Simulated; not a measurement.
Po II, configuration [Hg] 6p3 (the NIST ground configuration).

Calculated with a radial shooting solver on a logarithmic mesh with Libxc functionals: Dirac Kohn-Sham, PBEsol, spin-unpolarised, spherical densities, point nucleus; open shells fill j = l - 1/2 first.

Energy parts (hartree):
| part | energy |
|---|---|
| total | -22241.6513 |
| kinetic | 26141.3859 |
| electron-nucleus | -56484.5378 |
| Hartree | 8502.4887 |
| exchange-correlation | -400.9881 |

Orbitals (lengths in bohr, moments of r in powers of bohr):
orbital  occ.  eigenvalue (hartree)      <r>
1s1/2       2             -3421.021  0.01553
2s1/2       2             -617.0915  0.06466
2p1/2       2             -593.1253  0.05292
2p3/2       4             -502.8791  0.06209
3s1/2       2             -149.9503   0.1681
3p1/2       2             -139.1243   0.1587
3p3/2       4             -118.8497   0.1754
3d3/2       4             -101.1956   0.1521
3d5/2       6             -96.91437   0.1572
4s1/2       2             -35.07299   0.3700
4p1/2       2             -30.34888   0.3705
4p3/2       4             -25.31531   0.4054
4d3/2       4             -17.65358   0.4080
4d5/2       6             -16.71462   0.4191
4f5/2       6              -6.74629   0.4262
5s1/2       2              -6.57942   0.8098
4f7/2       8              -6.52660   0.4322
5p1/2       2              -4.91561   0.8592
5p3/2       4              -3.91491   0.9471
5d3/2       4              -1.57575    1.153
5d5/2       6              -1.44900    1.193
6s1/2       2              -0.89733    2.025
6p1/2       2              -0.53792    2.419
6p3/2       1              -0.43585    2.730
7s1/2       0              -0.18094    5.326

The highest occupied level is 6p3/2 at -11.860 eV. For comparison, the ionisation energy in NIST's Atomic Spectra Database is 19 eV (semi-empirical). In exact Kohn-Sham theory the highest level is minus the ionisation energy, but local and semilocal functionals leave it too shallow, through self-interaction and a potential that decays too fast; potentials with the right tail come closer. Summed over all electrons, <r^2> = 61.14 bohr^2, which gives a Langevin (diamagnetic) susceptibility term of -48.4 x 10^-6 cm^3/mol. The density falls to 0.001 e/bohr^3 at r = 4.28 bohr.

Beside tabulated values, note that spin-unpolarised runs miss the spin-polarisation part of the exchange energy of open shells.

The run behind this took 0.16 s of wall time on one thread (processor not recorded).
